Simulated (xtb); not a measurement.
Species: H6BSi2, SMILES `[SiH3][B-][SiH3]` (charge -1, multiplicity 3).

Give a relaxed geometry from GFN2-xTB (xtb).

Several could match; the one computed here: the end point of this relaxation (other conformers can exist; outside a Z-matrix the atoms follow the SMILES, hydrogens last).
Bond lengths (Å): Si1–B2 1.876, Si1–H4 1.529, Si1–H5 1.529, Si1–H6 1.529, B2–Si3 1.876, Si3–H7 1.529, Si3–H8 1.529, Si3–H9 1.529. Bond angles (°): B2–Si1–H4 119.3, B2–Si1–H5 119.3, B2–Si1–H6 119.2, H4–Si1–H5 98.1, H4–Si1–H6 98.1, H5–Si1–H6 98.1, Si1–B2–Si3 179.9, B2–Si3–H7 119.2, B2–Si3–H8 119.3, B2–Si3–H9 119.3, H7–Si3–H8 98.1, H7–Si3–H9 98.1, H8–Si3–H9 98.1.
